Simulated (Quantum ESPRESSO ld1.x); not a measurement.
Neutral actinium, configuration [Rn] 6d1 7s1 7d1 (not the ground configuration).

Method: Dirac Kohn-Sham, LDA (Slater exchange, Perdew-Zunger correlation), spin-unpolarised, spherical densities, point nucleus; open shells are shared between the two j in proportion to 2j + 1; computed with ld1.x of Quantum ESPRESSO 7.5.

Energy parts (hartree):
total: -25772.73
kinetic: 31076.94
electron-nucleus: -66089.04
Hartree: 9676.54
exchange-correlation: -437.17

Orbitals (lengths in bohr, moments of r in powers of bohr; r(max) is where P^2 peaks; r(90%) holds 90 % of the orbital's charge):
orbital  occ.  eigenvalue (hartree)    r(max)  r(90%)      <r^2>       <r^4>
1s1/2       2              -3925.35  0.008608  0.0264  0.0002871   2.332e-07
2s1/2       2              -724.009   0.05103  0.0938   0.004255  0.00003220
2p1/2       2              -697.436   0.03672  0.0815   0.002952  0.00001860
2p3/2       4              -578.072   0.04528  0.0945   0.004122  0.00003337
3s1/2       2              -180.575    0.1439   0.228    0.02753    0.001150
3p1/2       2              -168.512    0.1334   0.220    0.02481   0.0009814
3p3/2       4              -141.260    0.1505   0.245    0.03100    0.001504
3d3/2       4              -121.908    0.1160   0.219    0.02336   0.0009610
3d5/2       6              -116.284    0.1206   0.226    0.02501    0.001088
4s1/2       2              -44.9122    0.3209   0.484     0.1289     0.02386
4p1/2       2              -39.5420    0.3172   0.488     0.1291     0.02453
4p3/2       4              -32.5512    0.3510   0.539     0.1578     0.03644
4d3/2       4              -23.9246    0.3394   0.551     0.1589     0.03918
4d5/2       6              -22.6290    0.3492   0.566     0.1682     0.04381
4f5/2       6              -11.3121    0.2995   0.587     0.1666     0.05061
4f7/2       8              -10.9857    0.3039   0.595     0.1715     0.05350
5s1/2       2              -9.73466    0.6745    1.01     0.5707      0.4592
5p1/2       2              -7.70981    0.6970    1.07     0.6276      0.5661
5p3/2       4              -6.13072    0.7699    1.18     0.7704      0.8541
5d3/2       4              -3.18525    0.8442    1.38      1.016       1.581
5d5/2       6              -2.95720    0.8692    1.43      1.082       1.794
6s1/2       2              -1.60963     1.462    2.28      2.859       11.77
6p1/2       2              -1.04673     1.609    2.60      3.657       19.91
6p3/2       4              -0.79594     1.807    2.95      4.690       33.01
6d3/2     0.4              -0.19635     2.535    4.81      11.59       233.8
6d5/2     0.6              -0.17969     2.644    5.04      12.67       280.9
7s1/2       1              -0.23509     3.584    5.82      18.35       500.8
7p1/2       0              -0.12981     4.370    7.48      29.37        1351
7p3/2       0              -0.10314     4.970    8.62      38.71        2357
7d3/2     0.4              -0.02729     10.33    16.7      148.0       32340
7d5/2     0.6              -0.02628     10.61    17.0      154.6       35030

The highest occupied level is 7d5/2 at -0.715 eV. The configuration is held as typed, so some empty levels lie below it. Summed over all electrons, <r^2> = 236.1 bohr^2, which gives a Langevin (diamagnetic) susceptibility term of -187 x 10^-6 cm^3/mol. The density falls to 0.001 e/bohr^3 at r = 4.96 bohr.

Run on one thread of a shared host, so times are rough (Intel(R) Xeon(R) Processor @ 2.60GHz): 1 s of CPU time, 1 s wall, 39 iterations on 2137 mesh points.
